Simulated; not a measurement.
Values are calculated unless marked as measured or tabulated.
Species: Bh. Configuration: [Rn] 5f14 6d3 7s1 7p3 (not the ground configuration). Level of theory: scalar-relativistic Kohn-Sham, r2SCAN, spin-polarised, spherical densities, finite nucleus; open shells are filled with parallel spins first (spin-orbit coupling, left out, can overturn this in heavy ions); meta-GGA in the generalised Kohn-Sham scheme; Fermi nuclear charge, rms radius 5.97 fm (estimated from 0.836 A^(1/3) + 0.57 fm) (a radial shooting solver on a logarithmic mesh with Libxc functionals).

Normalised radial functions P(r) = r R(r), r in bohr:

```
   r/bohr * 5f up (the largest magnitude, 1.17, reaches the edge; | marks zero)
 0.001702                             *
 0.002362                             *
 0.003253                             *
  0.00448                             *
 0.006219                             *
 0.008564                             *
  0.01179                             *
  0.01624                             *
  0.02255                             *
  0.03105                             *
  0.04276                             |*
  0.05936                             |  *
  0.08174                             |     *
   0.1126                             |          *
   0.1563                             |              *
   0.2152                             |             *
   0.2963                             |    *
   0.4114                 *           |
   0.5665   *                         |
   0.7802  *                          |
    1.083          *                  |
    1.492                    *        |
    2.054                          *  |
    2.851                            *|
    3.927                             *
    5.407                             *
    7.507                             *
    10.34                             *
```

5f up: eigenvalue -45.643 eV, 1 radial node at r = 0.326 bohr, <r> = 0.830 bohr, 90 % of the charge inside 1.28 bohr.

Time and hardware: the calculation behind this took 0.34 s of wall time on one thread (processor not recorded).
